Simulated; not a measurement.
Computed with an electronic-structure code on PBE0-D4/def2-TZVP structures; ΔE is electronic, products minus reactants. CCSD(T)/CBS adds triple-zeta CCSD(T) − MP2 to the extrapolated MP2 energy (def2 sets, frozen cores). This one scheme is used for every species. DFT in def2-TZVPP. For Br outer-core shells are correlated without core-valence functions, which leaves a few kJ/mol of doubt a bond. Scalar relativity is left out up to krypton. One conformer a species, not always the lowest.

`C[SiH](F)Br` + NH₃ → `C[SiH](N)Br` + H–F  (ligand exchange at the Si–F bond)

```csv
level,ΔE (kJ/mol)
r2SCANh-D4,82.3
r2SCAN0-D4,80.6
CAM-B3LYP-D4,84.0
PBE0,78.2
BHLYP,88.2
CCSD(T)/def2-SVP,76.9
MP2/def2-TZVPP,75.8
HF/CBS(def2),93.7
```

Q: What does CCSD(T)/CBS give? (An estimate is asked.)

A: Computed: +77.9 kJ/mol. The listed levels differ from it by 4.4, 2.7, 6.1, 0.3, 10.3, -1.0, -2.1, 15.8 kJ/mol.

Largest T1 diagnostic among the species: 0.009.

The D4 term adds −6.4 kJ/mol with B3LYP and −3.5 kJ/mol with PBE0; it sums over pairs of atoms, weighted by their polarisabilities, and B3LYP, whose exchange is more repulsive, gets the larger term. In def2-TZVPP, CCSD(T) changes the Hartree–Fock value by −13.1 kJ/mol (the triples alone add −1.8 kJ/mol) and MP2 changes it by −16.1 kJ/mol.

B3LYP here is the variant with VWN-RPA as its local correlation; programs differ in this.

CCSD(T)/CBS has its own doubt, a few kJ/mol and more with outer-core shells, so smaller differences from it don't rank the levels.

Wall-clock times of runs on species here (2 to 10 atoms): PBE0-D4/def2-TZVPP single point (4 runs), 0.15 to 2.6 s each; PBE0-D4/def2-TZVP vibrational analysis (4 runs), 1.2 s to 1.8 min each. They ran on 2 to 4 threads of various AMD EPYC, Arm Neoverse and Intel Xeon processors (where recorded). Some hosts were shared, so the times are rough. The program was a development build.
